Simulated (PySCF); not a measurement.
Isomers of C8H10. Theory: TDDFT B3LYP/def2-SVPD, vertical, gas phase, core orbitals frozen in the response (PySCF). Geometries: GFN2-xTB; one conformer of each isolated species. Triplets are in the Tamm–Dancoff approximation. 'Strongest' means the level of largest summed f among the lowest 8 singlets; it needn't be the same kind of state in each.

Task: Rank by computed HOMO energy, highest first.
A. `C#C[C@@H]1C=C[C@@H](C)C1`
B. `C1C=CC(C=1)CC=C`
C. `C#C/C=C/CCC=C`
D. `C=CC/C=C\C#CC`
E. `C1[C@@H]2C[C@@H]2[C@@H](C1)C#C`

Result: B (-6.15 eV), D (-6.34 eV), C (-6.65 eV), A (-6.99 eV), E (-7.24 eV).

```json
{"SMILES": "C=CCC1C=CC=C1", "HOMO (eV)": "-6.15", "first f ≥ 0.01 (nm)": "255", "f (strongest)": "0.05", "α (au)": "91.5", "T1 (eV)": "3.06", "S1 mainly": "H→L (97%)"}
{"SMILES": "C=CC/C=C\\C#CC", "HOMO (eV)": "-6.34", "first f ≥ 0.01 (nm)": "243", "f (strongest)": "0.39", "α (au)": "104.1", "T1 (eV)": "3.42", "S1 mainly": "H-1→L (79%)"}
{"SMILES": "C#C/C=C/CCC=C", "HOMO (eV)": "-6.65", "first f ≥ 0.01 (nm)": "231", "f (strongest)": "0.37", "α (au)": "100.9", "T1 (eV)": "3.46", "S1 mainly": "H-2→L (95%)"}
{"SMILES": "C#C[C@@H]1C=C[C@@H](C)C1", "HOMO (eV)": "-6.99", "first f ≥ 0.01 (nm)": "195", "f (strongest)": "0.09", "α (au)": "89.7", "T1 (eV)": "4.42", "S1 mainly": "H-1→L (80%)"}
{"SMILES": "C#C[C@@H]1CC[C@@H]2C[C@@H]21", "HOMO (eV)": "-7.24", "first f ≥ 0.01 (nm)": "174", "f (strongest)": "0.05", "α (au)": "85.7", "T1 (eV)": "5.53", "S1 mainly": "H→L (28%)"}
```

H and L stand for HOMO and LUMO.

Cost: 5 timed runs behind this (TDDFT B3LYP/def2-SVPD; inputs of 18 atoms) took 31 to 80 s of wall time each (median 38 s), on one thread of Arm Neoverse V1 (where recorded). Some hosts were shared with other jobs.
